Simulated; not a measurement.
Reactions of `CO[SiH](Cl)I`.

Calculated with an electronic-structure code (gas phase, PBE0-D4/def2-TZVP geometries, no zero-point term in ΔE). CCSD(T)/CBS is the MP2 limit (def2-TZVPP, def2-QZVPP) plus CCSD(T) − MP2 in def2-TZVPP, frozen cores. This one scheme is used for every species. def2 core potentials past Kr. For Ga, I outer-core shells are correlated without core-valence functions, which leaves a few kJ/mol of doubt a bond. Scalar relativity is left out up to krypton. One conformer a species, not always the lowest.

Question: Order these by ΔE at CCSD(T)/CBS, lowest first. (Estimate.)
A. `CO[SiH](Cl)I` + acetylene → `C#C[SiH](Cl)OC` + HI
B. `CO[SiH](Cl)I` → `Cl[SiH2]I` + `C=O`
C. `CO[SiH](Cl)I` + silanol → `CO[SiH](Cl)O[SiH3]` + HI
D. `CO[SiH](Cl)I` + H₂O → `CO[SiH](O)Cl` + HI
E. `CO[SiH](Cl)I` + `[F][GaH][Cl]` → `CO[SiH](Cl)Cl` + `[F][GaH][I]`
F. `CO[SiH](Cl)I` + CH₄ → `C[SiH](Cl)I` + CH₃OH
G. `CO[SiH](Cl)I` + H₂ → `Cl[SiH2]I` + CH₃OH
H. `CO[SiH](Cl)I` + CH₃NH₂ → `NC[SiH](Cl)I` + CH₃OH

Answer: C (-49.6 kJ/mol), E (-36.3 kJ/mol), D (-27.0 kJ/mol), A (+42.8 kJ/mol), G (+88.0 kJ/mol), F (+98.9 kJ/mol), H (+107.0 kJ/mol), B (+213.0 kJ/mol).

Largest T1 diagnostic: 0.015, for `C=O`.

Wall-clock times of runs on species here: PBE0-D4/def2-TZVP vibrational analysis (17 runs), 0.15 s to 4.9 min each. They ran on 2 to 4 threads of Arm Neoverse V1 or Arm Neoverse V2 (where recorded). Some shared hosts; development build.
